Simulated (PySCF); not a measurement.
**Computed structure and properties of [Au(NC)4]−**

System: [Au(NC)4]− (singlet); start: template (D4h). Method: PySCF 2.14.0, RKS BP86, Au def2-SVP with ECP60, N def2-SVP, C def2-SVP; non-relativistic Hamiltonian with scalar-relativistic core potentials where named; density fitting; no spin-orbit coupling.

Input of the relaxation:

```python
mol = gto.M(atom='''
Au     0.00000    -0.00000    -0.00000
N      1.89720    -0.00000    -0.00000
C      3.07720    -0.00000    -0.00000
N      0.00000     1.89720     0.00000
C      0.00000     3.07720     0.00000
N     -1.89720     0.00000     0.00000
C     -3.07720     0.00000     0.00000
N     -0.00000    -1.89720    -0.00000
C     -0.00000    -3.07720    -0.00000''',
    basis={'Au': 'def2-SVP', 'N': 'def2-SVP', 'C': 'def2-SVP'},
    ecp={'Au': 'def2-SVP'},
    charge=-1, spin=0)
mf = dft.RKS(mol, xc='B88,P86')
mf.grids.atom_grid = (50, 194)
mf = mf.density_fit()  # fitting sets: Au def2-universal-JKFIT, N def2-universal-JKFIT, C def2-universal-JKFIT
mf.conv_tol = 1e-08; mf.max_cycle = 55
mf.kernel(dm0)  # dm0: converged density of the start geometry
# quasi-Newton relaxation in Cartesian coordinates to a largest gradient under 0.00045 Eh/bohr, steps kept in the point group
```

Run from Python with OMP_NUM_THREADS=4; the lines above give its settings. Where DIIS fails, smearing, a level shift and second-order steps follow.
It took 32 s on 4 threads of Intel(R) Xeon(R) Processor @ 2.70GHz, with other jobs on the host, from the converged density of the start.

Course of the relaxation:

```
step  energy above end (eV)  largest force component within the symmetry (eV/Å)
   0                 0.4105                                               1.328
   1                 0.0432                                               0.673
   2                 0.0036                                               0.324
   3                 0.0011                                               0.228
   4                 0.0000                                               0.004
```

Relaxed geometry (D4h):

```xyz
9

Au    0.0000    0.0000    0.0000
N     1.9940    0.0000    0.0000
C     3.1833    0.0000    0.0000
N     0.0000    1.9940    0.0000
C     0.0000    3.1833    0.0000
N    -1.9940    0.0000    0.0000
C    -3.1833    0.0000    0.0000
N     0.0000   -1.9940    0.0000
C     0.0000   -3.1833    0.0000
```

```tsv
contact	Å
Au1–N2 (NC)	1.994
Au1–N4 (NC)	1.994
Au1–N6 (NC)	1.994
Au1–N8 (NC)	1.994
```

On the finer grid (75, 302):

The HOMO is -3.67 eV, the LUMO is -0.78 eV and the dipole about the centre of mass is 0.00 D. The set of Mulliken populations of Au1 outside the core potential is s 2.99, p 6.42, d 9.06, f 0.04 and the D3(BJ) dispersion energy (not in the energies) is -0.618 eV.

```csv
atom,Mulliken (e),Löwdin (e),spin (e)
Au1,0.49,0.11,0.00
N2,-0.10,-0.09,0.00
C3,-0.27,-0.19,0.00
N4,-0.10,-0.09,0.00
C5,-0.27,-0.19,0.00
N6,-0.10,-0.09,0.00
C7,-0.27,-0.19,0.00
N8,-0.10,-0.09,0.00
C9,-0.27,-0.19,0.00
```

On the grid (50, 194), as all that follows. Harmonic modes: a minimum; lowest 70 cm⁻¹ (negative: unstable), highest 2125 cm⁻¹, zero-point energy 0.801 eV.

Taking off one NC (charge -1, singlet; the rest: singlet) in vacuum, both parts rigid, costs 4.83 eV; the small basis without counterpoise inflates it.

Rigid scan of NC along the line from its metal, all other atoms held (where the atom bridges, its other bond changes as well):

distance to N2 (Å), energy (eV) and a bar:
```
     1.69      1.274 #############################
     1.79      0.463 ###########
     1.89      0.095 ##
     1.99      0.000 
     2.09      0.068 ##
     2.19      0.228 #####
     2.39      0.658 ###############
     2.69      1.300 ##############################
```

One start shape was tried, so this needn't be the lowest isomer.
